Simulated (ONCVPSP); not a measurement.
**Plane-wave convergence, ONCV potential for beryllium (Be)**

| Property | Result |
| --- | --- |
| Element | Be |
| Generator | ONCVPSP 4.0.1 |
| Type | optimised norm-conserving Vanderbilt (ONCV) |
| Functional | PBE |
| Relativity | scalar-relativistic |
| Frozen core | [He] |
| Valence charge | 2 |
| Reference configuration | 2s2 |
| Partial waves | 2s: rc 2.30 bohr, ncon 4, nbas 8, qcut 3.6 1/bohr, 2 projectors, debl 3.1 Ha; p scattering state at 0.02 Ha: rc 2.20 bohr, ncon 4, nbas 8, qcut 3.5 1/bohr, 2 projectors, debl 2 Ha; d scattering state at 0.44 Ha: rc 2.05 bohr, ncon 3, nbas 7, qcut 5.3 1/bohr, local |
| Local potential | the d channel |
| Core correction | none |

In the p channel the program set the typed energies aside and used 0.050, 2.050 Ha.

For each optimised wave give the share of its norm inside rc, the residual kinetic energy above qcut (Ha) and the cutoffs (Ha) for errors of 10, 1, 0.1 and 0.01 mHa per electron.

| wave | norm inside rc | residual KE | 10 mHa | 1 mHa | 0.1 mHa | 0.01 mHa |
| --- | --- | --- | --- | --- | --- | --- |
| 2s | 0.456 | 6.1e-05 | 1.1 | 4.3 | 6.1 | 25.1 |
| s projector 2 | 0.169 | 1.2e-02 | 6.8 | 19.8 | 41.8 | 48.2 |
| p projector 1 | 0.074 | 2.3e-04 | 2.2 | 4.7 | 9.1 | 37.6 |
| p projector 2 | 0.245 | 3.8e-02 | 8.2 | 30.3 | 52.9 | 59.5 |
| d projector 1 | 0.118 | 2.9e-07 | 2.1 | 4.3 | 7.3 | 10.0 |

The occupied waves need 4.3 Ha and 6.1 Ha for 1 and 0.1 mHa. The cutoffs count occupied waves only; projector 2 of the p channel, the hardest unoccupied one, needs 30 Ha at the loose tolerance. 1 of 4 tests not solved or not reliable.

Run time: the ONCVPSP run behind this took 2.4 s of wall time on one thread (processor not recorded).
